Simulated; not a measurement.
The numbers below are computed, except where a source is named.
Species: the protactinium ion Pa2+. Configuration: [Rn] 5f0.5 6d1.5 7s1 (fractional occupations, a model configuration). Level of theory: Dirac Kohn-Sham, PBEsol, spin-unpolarised, spherical densities, point nucleus; open shells fill j = l - 1/2 first (a radial shooting solver on a logarithmic mesh with Libxc functionals).

Normalised radial functions P(r) = r R(r) (large component), r in bohr:

r,6s1/2,5f5/2
0.0007543,0.0544,0.0000
0.0008851,0.0604,0.0000
0.00103,0.0665,0.0000
0.001209,0.0734,0.0000
0.001408,0.0804,0.0000
0.001652,0.0880,0.0000
0.001939,0.0958,0.0000
0.002257,0.1033,0.0000
0.002648,0.1109,0.0000
0.003083,0.1176,0.0000
0.003618,0.1237,0.0000
0.004212,0.1280,0.0000
0.004943,0.1304,0.0000
0.005801,0.1297,0.0000
0.006753,0.1253,0.0000
0.007925,0.1159,0.0001
0.009226,0.1013,0.0001
0.01083,0.0793,0.0002
0.0126,0.0516,0.0003
0.01479,0.0152,0.0005
0.01736,-0.0276,0.0009
0.02021,-0.0721,0.0015
0.02371,-0.1191,0.0025
0.0276,-0.1588,0.0042
0.03239,-0.1879,0.0070
0.03771,-0.1961,0.0113
0.04426,-0.1763,0.0184
0.05193,-0.1225,0.0295
0.06046,-0.0411,0.0451
0.07095,0.0666,0.0688
0.0826,0.1707,0.1001
0.09693,0.2530,0.1438
0.1128,0.2754,0.1959
0.1324,0.2172,0.2599
0.1554,0.0745,0.3278
0.1809,-0.1097,0.3869
0.2123,-0.2918,0.4300
0.2471,-0.3823,0.4384
0.29,-0.3326,0.3981
0.3376,-0.1402,0.3045
0.3962,0.1558,0.1476
0.465,0.4324,-0.0585
0.5413,0.5606,-0.2794
0.6352,0.4754,-0.5097
0.7395,0.1895,-0.6971
0.8678,-0.2371,-0.8353
1.01,-0.6332,-0.8970
1.186,-0.9167,-0.8889
1.391,-1.0006,-0.8178
1.62,-0.9074,-0.7088
1.901,-0.6959,-0.5707
2.213,-0.4668,-0.4357
2.597,-0.2620,-0.3056
3.023,-0.1293,-0.2030
3.547,-0.0512,-0.1210
4.163,-0.0164,-0.0648
4.846,-0.0044,-0.0319
5.687,-0.0009,-0.0131
6.621,-0.0001,-0.0048
7.77,0.0000,-0.0013
9.045,0.0000,-0.0003
10.61,0.0000,-0.0001

6s1/2: eigenvalue -64.208 eV, 5 radial nodes at r = 0.0157, 0.0644, 0.166, 0.365, 0.796 bohr, <r> = 1.48 bohr, 90 % of the charge inside 2.10 bohr. 5f5/2: eigenvalue -21.625 eV, 1 radial node at r = 0.446 bohr, <r> = 1.40 bohr, 90 % of the charge inside 2.21 bohr.

The run behind this took 0.23 s on one thread (processor not recorded).
